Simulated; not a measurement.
Reactions of `CCC(C(C)=O)C(C)=O`.

Calculated with an electronic-structure code (gas phase, PBE0-D4/def2-TZVP geometries, no zero-point term in ΔE). CCSD(T)/CBS adds triple-zeta CCSD(T) − MP2 to the extrapolated MP2 energy (def2 sets, frozen cores). This one scheme is used for every species. DFT in def2-TZVPP. Elements past krypton have def2 core potentials. For As, Br, Sn outer-core shells are correlated without core-valence functions, which leaves a few kJ/mol of doubt a bond. Scalar relativity is left out up to krypton. One conformer a species, not always the lowest.

```tsv
reaction	MP2/CBS(def2) (kJ/mol)	ωB97M-V (kJ/mol)	r2SCAN-D4 (kJ/mol)	CCSD(T)/CBS(def2) (kJ/mol)
`CCC(C(C)=O)C(C)=O` + `OC(F)F` → `CCOC(F)F` + `CC(=O)CC(C)=O`	52	42	38	45
`CCC(C(C)=O)C(C)=O` + `N[AsH2]` → `CC[AsH]N` + `CC(=O)CC(C)=O`	-18	-13	-16	-15
`CCC(C(C)=O)C(C)=O` + `CCC(C)(C)O` → `CCC(C)(C)OC(C)=O` + `CCCC(C)=O`	-39	-46	-49	-41
`CCC(C(C)=O)C(C)=O` + CH₄ → `CC(=O)C(C)C(C)=O` + ethane	11	9	8	10
`CCC(C(C)=O)C(C)=O` + HBr → `CC(=O)Br` + `CCCC(C)=O`	-5	0	-13	-1
`CCC(C(C)=O)C(C)=O` + `C[O][SnH2][NH2]` → `C[NH][SnH2][O]C` + `CC(=O)C(C)C(C)=O`	46	44	42	44
`CCC(C(C)=O)C(C)=O` + NH₃ → CH₃NH₂ + `CC(=O)C(C)C(C)=O`	49	42	41	45
`CCC(C(C)=O)C(C)=O` → `CCC(=O)/C=C(\O)CC`	-17	-15	-30	-14
`CCC(C(C)=O)C(C)=O` + H₂ → `CC(=O)CC(C)=O` + ethane	-47	-56	-58	-53
```

Largest T1 diagnostic: 0.015, for `CCC(=O)/C=C(\O)CC`.

Wall times of runs on species here (2 to 23 atoms): PBE0-D4/def2-TZVPP single point (20 runs), 0.05 to 23 s each on 2 to 8 threads, plus one NVIDIA H100 GPU for 7 of the runs; PBE0-D4/def2-TZVP vibrational analysis (12 runs), 0.15 s to 3.7 min each on 2 to 8 threads. They ran on various AMD EPYC, Arm Neoverse and Intel Xeon processors (where recorded). Some hosts and some GPUs were shared with other jobs. The program was a development build.
